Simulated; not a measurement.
Basis-set extrapolation for CH6AlBOS (`B[O][AlH][CH2]S`) (PBE0-D4/def2-TZVP geometry, frozen core). Multiplicity 1, RHF reference.

```tsv
	def2-TZVPP	def2-QZVPP
HF	-780.527103	-780.552972
MP2 correlation	-0.761612	-0.820085
CCSD(T) correlation	-0.844594	not run
```

Energies in hartree. Use E(X) = E(∞) + A·exp(−7.88·√X) for Hartree–Fock and E(X) = E(∞) + B·X^(−2.97) for correlation, with X = 3 and 4, and add CCSD(T) minus MP2 of the smaller set to the MP2 limit.

Problem. What is the CCSD(T) energy at the basis-set limit?

Solution. HF limit: -780.552972 + (-0.025869) × 0.13774 = -780.55654. MP2 limit: -0.820085 + (-0.058473) × 0.74074 = -0.86340. Higher-order term: -0.844594 − (-0.761612) = -0.08298. Total: -781.50292 hartree, 344.5 kJ/mol below CCSD(T)/def2-TZVPP.

Wall times of runs on this molecule (11 atoms): PBE0-D4/def2-TZVPP single point, 2.8 s; CCSD(T)/def2-TZVPP single point, 2 min. They ran on 4 threads of Arm Neoverse V2. The hosts were shared with other jobs. The program was a development build.
